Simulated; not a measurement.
Results of a calculation; reference values are marked as such.
Am54+, configuration [Kr] 4d5. Code: a radial shooting solver on a logarithmic mesh with Libxc functionals. Model: scalar-relativistic Kohn-Sham, LB94 model potential, spin-polarised, spherical densities, finite nucleus; open shells are filled with parallel spins first (spin-orbit coupling, left out, can overturn this in heavy ions); Fermi nuclear charge, rms radius 5.9048 fm.

Normalised radial functions P(r) = r R(r), r in bohr:

| r | 4p down | 4d up |
|---|---|---|
| 0.0006734 | 0.0076 | 0.0000 |
| 0.0008493 | 0.0110 | 0.0001 |
| 0.00108 | 0.0160 | 0.0001 |
| 0.001373 | 0.0234 | 0.0002 |
| 0.001745 | 0.0342 | 0.0004 |
| 0.0022 | 0.0492 | 0.0007 |
| 0.002797 | 0.0714 | 0.0012 |
| 0.003556 | 0.1032 | 0.0023 |
| 0.004521 | 0.1480 | 0.0043 |
| 0.005701 | 0.2078 | 0.0079 |
| 0.007247 | 0.2910 | 0.0147 |
| 0.009213 | 0.3997 | 0.0270 |
| 0.01171 | 0.5343 | 0.0490 |
| 0.01477 | 0.6828 | 0.0859 |
| 0.01878 | 0.8364 | 0.1500 |
| 0.02387 | 0.9514 | 0.2540 |
| 0.03035 | 0.9657 | 0.4130 |
| 0.03827 | 0.8114 | 0.6282 |
| 0.04865 | 0.4170 | 0.9046 |
| 0.06185 | -0.2051 | 1.1836 |
| 0.07862 | -0.8989 | 1.3508 |
| 0.09915 | -1.3342 | 1.2484 |
| 0.126 | -1.1756 | 0.7214 |
| 0.1602 | -0.2497 | -0.2308 |
| 0.2037 | 1.0851 | -1.3173 |
| 0.2569 | 2.0307 | -2.0151 |
| 0.3266 | 2.0827 | -2.0023 |
| 0.4151 | 1.3578 | -1.3533 |
| 0.5278 | 0.5554 | -0.6005 |
| 0.6656 | 0.1398 | -0.1699 |
| 0.8461 | 0.0175 | -0.0251 |

4p down: eigenvalue -3654.5 eV, 2 radial nodes at r = 0.0575, 0.168 bohr, <r> = 0.298 bohr, 90 % of the charge inside 0.425 bohr. 4d up: eigenvalue -3290.5 eV, 1 radial node at r = 0.152 bohr, <r> = 0.296 bohr, 90 % of the charge inside 0.431 bohr.

The run behind this took 0.23 s of wall time on one thread (processor not recorded).
